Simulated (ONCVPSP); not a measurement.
**Pseudopotential generation for Tm (Z = 69): ONCV, BLYP, scalar-relativistic.**

ONCVPSP 4.0.1 was run on this input:

```
# ATOM AND REFERENCE CONFIGURATION
# atsym  z   nc   nv     iexc    psfile
  Tm 69.00    8    5  -106131      upf
#
#   n    l    f
    1    0    2.00
    2    0    2.00
    2    1    6.00
    3    0    2.00
    3    1    6.00
    3    2   10.00
    4    0    2.00
    4    1    6.00
    4    2   10.00
    4    3   13.00
    5    0    2.00
    5    1    6.00
    6    0    2.00
#
# PSEUDOPOTENTIAL AND OPTIMIZATION
# lmax
    3
#
#   l,   rc,      ep,       ncon, nbas, qcut
    0    2.05    0.00    5   10    7.30
    1    2.30    0.00    3    8    5.50
    2    0.60    0.00    3    7   16.90
    3    1.25    0.00    4    8   13.30
#
# LOCAL POTENTIAL
# lloc, lpopt,  rc(5),   dvloc0
    4    5    0.55    1.00
#
# VANDERBILT-KLEINMAN-BYLANDER PROJECTORs
# l, nproj, debl
    0    2    0.90
    1    3    1.70
    2    2    3.40
    3    2    2.20
#
# MODEL CORE CHARGE
# icmod, fcfact, rcfact
    3    4.50    1.15
#
# LOG DERIVATIVE ANALYSIS
# epsh1, epsh2, depsh
   -8.00    5.00    0.04
#
# OUTPUT GRID
# rlmax, drl
    6.00    0.01
#
# TEST CONFIGURATIONS
# ncnf
    4
# nvcnf
#   n    l    f
    5
    4    2   10.00
    4    3   13.00
    5    0    2.00
    5    1    6.00
    6    0    1.00
#
    5
    4    2   10.00
    4    3   13.00
    5    0    2.00
    5    1    6.00
    6    0    0.00
#
    5
    4    2   10.00
    4    3   12.00
    5    0    2.00
    5    1    6.00
    6    0    0.00
#
    5
    4    2   10.00
    4    3   12.00
    5    0    2.00
    5    1    6.00
    6    0    2.00
#
```

Command:

```bash
oncvpsp.x < Tm.dat > Tm.out
```

The program printed (shortened: citation, most of the input echo, consistency checks and plot data are left out):

```
ONCVPSP  (Optimized Norm-Conservinng Vanderbilt PSeudopotential)
scalar-relativistic version 4.0.1

#   n    l    f        energy (Ha)
    1    0    2.00    -2.1791723E+03
    2    0    2.00    -3.6765520E+02
    2    1    6.00    -3.2460155E+02
    3    0    2.00    -8.2615286E+01
    3    1    6.00    -6.9581811E+01
    3    2   10.00    -5.3497376E+01
    4    0    2.00    -1.6261357E+01
    4    1    6.00    -1.1979245E+01
    4    2   10.00    -6.2963531E+00
    4    3   13.00    -1.0554117E-01
    5    0    2.00    -1.9534867E+00
    5    1    6.00    -9.8046132E-01
    6    0    2.00    -1.3832738E-01

Reference configufation results
  iterations    39
  all-electron total energy (Ha)   -1.35683473D+04

Begin loop to  construct optimized pseudo wave functions
and semi-local pseudopoentials for all angular momenta

Calculating optimized projector #   1

 for l=   0

    Fraction of norm inside rc  0.959075
    Optimizing pswf for qcut=   7.31 a_B^-1,  ecut=  26.72 Ha
    Residual kinetic energy error=  3.13D-07 Ha

    Energy error per electron        Cutoff
         Ha          eV             Ha
         0.01000     0.27211       13.28
         0.00100     0.02721       17.48
         0.00010     0.00272       20.73
         0.00001     0.00027       23.18

Calculating optimized projector #   2

 for l=   0

    Fraction of norm inside rc  0.056358
    Optimizing pswf for qcut=   7.31 a_B^-1,  ecut=  26.72 Ha
    Residual kinetic energy error=  1.10D-07 Ha

    Energy error per electron        Cutoff
         Ha          eV             Ha
         0.01000     0.27211        9.05
         0.00100     0.02721       14.77
         0.00010     0.00272       18.78
         0.00001     0.00027       22.01

   Wellstate for l =  1  n =  7
     eigenvalue =   0.7195
     asymptotic potential =   1.2195
     half-point radius =  5.7795

   Wellstate for l =  1  n =  8
     eigenvalue =   2.4195
     asymptotic potential =   2.9195
     half-point radius =  4.5726

Calculating optimized projector #   1

 for l=   1

    Fraction of norm inside rc  0.923757
    Optimizing pswf for qcut=   5.51 a_B^-1,  ecut=  15.16 Ha
    Residual kinetic energy error=  4.31D-08 Ha

    Energy error per electron        Cutoff
         Ha          eV             Ha
         0.01000     0.27211        6.70
         0.00100     0.02721        8.91
         0.00010     0.00272       10.71
         0.00001     0.00027       12.36

Calculating optimized projector #   2

 for l=   1

    Fraction of norm inside rc  0.101738
    Optimizing pswf for qcut=   5.51 a_B^-1,  ecut=  15.16 Ha
    Residual kinetic energy error=  7.17D-07 Ha

    Energy error per electron        Cutoff
         Ha          eV             Ha
         0.01000     0.27211        5.64
         0.00100     0.02721        7.73
         0.00010     0.00272        9.37
         0.00001     0.00027       10.90

Calculating optimized projector #   3

 for l=   1

    Fraction of norm inside rc  0.147927
    Optimizing pswf for qcut=   5.51 a_B^-1,  ecut=  15.16 Ha
    Residual kinetic energy error=  2.12D-05 Ha

    Energy error per electron        Cutoff
         Ha          eV             Ha
         0.01000     0.27211        6.53
         0.00100     0.02721        8.47
         0.00010     0.00272       10.86
         0.00001     0.00027       17.83

WARNING wellstate: negative energy specified for n= 5 l=  2
WARNING scattering state with energy  0.25000000
WARNING will be used for the first projector

   Wellstate for l =  2  n =  5
     eigenvalue =   0.2500
     asymptotic potential =   0.7500
     half-point radius =  2.6605

Calculating optimized projector #   1

 for l=   2

    Fraction of norm inside rc  0.599651
    Optimizing pswf for qcut=  16.87 a_B^-1,  ecut= 142.22 Ha
    Residual kinetic energy error=  3.44D-04 Ha

    Energy error per electron        Cutoff
         Ha          eV             Ha
         0.01000     0.27211      111.97
         0.00100     0.02721      132.71
         0.00010     0.00272      197.67
         0.00001     0.00027      503.51

Calculating optimized projector #   2

 for l=   2

    Fraction of norm inside rc  0.029986
    Optimizing pswf for qcut=  16.87 a_B^-1,  ecut= 142.22 Ha
    Residual kinetic energy error=  7.58D-05 Ha

    Energy error per electron        Cutoff
         Ha          eV             Ha
         0.01000     0.27211       89.67
         0.00100     0.02721      116.65
         0.00010     0.00272      139.49
         0.00001     0.00027      200.88

   Wellstate for l =  3  n =  6
     eigenvalue =   2.0945
     asymptotic potential =   2.5945
     half-point radius =  3.7675

Calculating optimized projector #   1

 for l=   3

    Fraction of norm inside rc  0.856531
    Optimizing pswf for qcut=  13.31 a_B^-1,  ecut=  88.64 Ha
    Residual kinetic energy error=  1.35D-04 Ha

    Energy error per electron        Cutoff
         Ha          eV             Ha
         0.01000     0.27211       70.85
         0.00100     0.02721       79.64
         0.00010     0.00272      113.56

Calculating optimized projector #   2

 for l=   3

    Fraction of norm inside rc  0.048344
    Optimizing pswf for qcut=  13.31 a_B^-1,  ecut=  88.64 Ha
    Residual kinetic energy error=  6.16D-05 Ha

    Energy error per electron        Cutoff
         Ha          eV             Ha
         0.01000     0.27211       65.87
         0.00100     0.02721       77.52
         0.00010     0.00272       87.02
         0.00001     0.00027      151.97

Construct Vanderbilt / Kleinmman-Bylander projectors

B matrix Hermiticity error, ll=   0
   1   2    1.5941E-04

  Orthonormal projector coefficients  2.8784E+01  1.9108E+00

B matrix Hermiticity error, ll=   1
   1   2   -1.4829E-04
   1   3    3.1209E-04
   2   3    8.5214E-05

  Orthonormal projector coefficients  2.4614E+01  1.6713E+00  1.5316E-01

B matrix Hermiticity error, ll=   2
   1   2    2.1929E-03

  Orthonormal projector coefficients  1.7196E+01  3.2313E+00

B matrix Hermiticity error, ll=   3
   1   2   -4.2111E-04

  Orthonormal projector coefficients -1.3796E+01 -9.3858E+00

Model core correction analysis
  based on d2Exc/dn_idn_j

d2excae - all-electron derivatives

   -3.143026D-02   -2.165617D-02   -6.316804D-03   -3.832488D-03
   -4.408471D-04
   -2.165622D-02   -1.905240D-02   -1.154832D-02   -8.662227D-03
   -1.217535D-03
   -6.316756D-03   -1.154818D-02   -2.437550D-02   -2.124350D-02
   -1.642094D-03
   -3.832465D-03   -8.662097D-03   -2.124347D-02   -2.168481D-02
   -3.131129D-03
   -4.408481D-04   -1.217377D-03   -1.641942D-03   -3.130573D-03
   -2.238995D-02

d2excps - pseudofunction derivatives with no core correction

   -4.845913D-02   -2.415308D-02   -8.517020D-03   -5.179450D-03
   -6.059039D-04
   -2.415314D-02   -2.549908D-02   -1.465830D-02   -1.099185D-02
   -1.430641D-03
   -8.517040D-03   -1.465821D-02   -2.235025D-02   -1.998664D-02
   -1.523370D-03
   -5.179456D-03   -1.099176D-02   -1.998660D-02   -2.024612D-02
   -3.101429D-03
   -6.059091D-04   -1.430487D-03   -1.523199D-03   -3.100871D-03
   -2.238476D-02

rms 2nd derivative error    3.985106E-03

rmatch, rhocmatch    0.4067  148.8146

Teter function model core charge with specified parameters

d2excps - pseudofunction derivatives with core correction

   -4.220814D-02   -2.406081D-02   -8.218209D-03   -5.087050D-03
   -5.834974D-04
   -2.406086D-02   -2.554573D-02   -1.466204D-02   -1.099640D-02
   -1.430982D-03
   -8.218200D-03   -1.466195D-02   -2.242819D-02   -1.998397D-02
   -1.528421D-03
   -5.087047D-03   -1.099631D-02   -1.998393D-02   -2.024507D-02
   -3.101229D-03
   -5.835008D-04   -1.430828D-03   -1.528265D-03   -3.100671D-03
   -2.238508D-02

rms 2nd derivative error    2.964821E-03

Pseudoatom total energy -574.208245

Diagnostic tests using Vanderbilt-Kleinman-Bylander pseudopotentials
  1 or more projectors used as specified by nproj input data

   l    rcore       rmatch      e in        delta e   norm test  slope test

   0   2.0572281   2.1196900  -1.9534867   0.0000008   1.0001481   1.0001390
   0   2.0572281   2.1196900  -0.1383274   0.0000014   1.0000255   1.0000218

   1   2.3048575   2.3748380  -0.9804613   0.0000007   1.0001194   1.0001212
   1   2.3048575   2.3748380   0.7195387   0.0000376   1.0001759   1.0001759
   1   2.3048575   2.3748380   2.4195387   0.0000268   1.0002468   1.0002468

   2   0.6035266   0.6218509  -6.2963531   0.0000191   1.0006251   1.0008234
   2   0.6035266   0.6218509   0.2500000   0.0008347   1.0013860   1.0013860

   3   1.2521318   1.2901492  -0.1055412  -0.0000006   1.0003522   1.0003407
   3   1.2521318   1.2901492   2.0944588   0.0000867   1.0005364   1.0005364

 Testing for bound ghosts
   n   l    E NL Schr. Eq   E Basis Diag.   E Cutoff

       0                      -42.522481    106.26  WARNING - GHOST(-)
   1   0       -1.953486       -1.953475    106.26
   2   0       -0.138326       -0.100096    106.26

       1                      -13.737131     74.68  WARNING - GHOST(-)
   2   1       -0.980461       -0.980448     74.68

   3   2       -6.296334       -6.291805    708.08

   4   3       -0.105542       -0.102819    248.16

 Testing for highly-localized positive-energy ghosts
       l    <radius>/rc     E Basis Diag.   E Cutoff

       0        0.671677        3.009340    106.26  WARNING - GHOST(+)

Test configuration 0

   n   l     f        eae           eps        diff
   1   0  2.0000-2179.17227512
   2   0  2.0000 -367.65520431
   2   1  6.0000 -324.60154875
   3   0  2.0000  -82.61528626
   3   1  6.0000  -69.58181117
   3   2 10.0000  -53.49737602
   4   0  2.0000  -16.26135684
   4   1  6.0000  -11.97924530
   4   2 10.0000   -6.29635306   -6.29633395    1.91D-05
   4   3 13.0000   -0.10554117   -0.10554182   -6.47D-07
   5   0  2.0000   -1.95348670   -1.95348588    8.17D-07
   5   1  6.0000   -0.98046132   -0.98046066    6.64D-07
   6   0  2.0000   -0.13832738   -0.13832602    1.36D-06

    Total energies and differences
      AE_ref= -1.35683473D+04  AE_tst= -1.35683473D+04  dif=  0.00D+00
      PS_ref= -5.74208245D+02  PS_tst= -5.74208245D+02  dif=  8.20D-11
      PSP excitation error= -8.20D-11

Test configuration 1

   n   l     f        eae           eps        diff
   1   0  2.0000-2179.41963492
   2   0  2.0000 -367.90160141
   2   1  6.0000 -324.84808925
   3   0  2.0000  -82.86030991
   3   1  6.0000  -69.82686240
   3   2 10.0000  -53.74255747
   4   0  2.0000  -16.50695175
   4   1  6.0000  -12.22506246
   4   2 10.0000   -6.54247205   -6.54253037   -5.83D-05
   4   3 13.0000   -0.35218341   -0.35245489   -2.71D-04
   5   0  2.0000   -2.20280928   -2.20236871    4.41D-04
   5   1  6.0000   -1.22904928   -1.22864635    4.03D-04
   6   0  1.0000   -0.33915502   -0.33908033    7.47D-05

    Total energies and differences
      AE_ref= -1.35683473D+04  AE_tst= -1.35681099D+04  dif=  2.37D-01
      PS_ref= -5.74208245D+02  PS_tst= -5.73972058D+02  dif=  2.36D-01
      PSP excitation error=  1.22D-03

Test configuration 2

sratom: WARNING failed to converge
run_config: WARNING  for AE atom,
 WARNING no output for configuration 3
run_config: WARNING self-consistency failed to converge

Test configuration 3

psatom: WARNING lschvkbb convergence error n,l,iter=   4   3   3
ea(ii),et,emin,emax -1.055418E-01 -1.160960E-01 -1.160960E-01 -1.160960E-01
run_config: WARNING for fully non-local PS atom, stg. 1
 WARNING no output for configuration 4

Test configuration 4

   n   l     f        eae           eps        diff
   1   0  2.0000-2179.74327193
   2   0  2.0000 -368.24588021
   2   1  6.0000 -325.18976792
   3   0  2.0000  -83.23017262
   3   1  6.0000  -70.19625918
   3   2 10.0000  -54.10963053
   4   0  2.0000  -16.86746816
   4   1  6.0000  -12.58083428
   4   2 10.0000   -6.89091595   -6.88065027    1.03D-02
   4   3 12.0000   -0.66710903   -0.65267259    1.44D-02
   5   0  2.0000   -2.43719658   -2.44086651   -3.67D-03
   5   1  6.0000   -1.42901206   -1.43364676   -4.63D-03
   6   0  2.0000   -0.39447976   -0.39468139   -2.02D-04

    Total energies and differences
      AE_ref= -1.35683473D+04  AE_tst= -1.35679709D+04  dif=  3.76D-01
      PS_ref= -5.74208245D+02  PS_tst= -5.73840934D+02  dif=  3.67D-01
      PSP excitation error=  9.09D-03
```

Note: ghosts flagged at negative energy: s at -1157.1 eV, p at -373.8 eV; GHOST(+) flagged for s at 81.9 eV. A true bound ghost makes a file unfit for plane-wave use.

The run took about 6.9 s on one core of a shared server CPU.
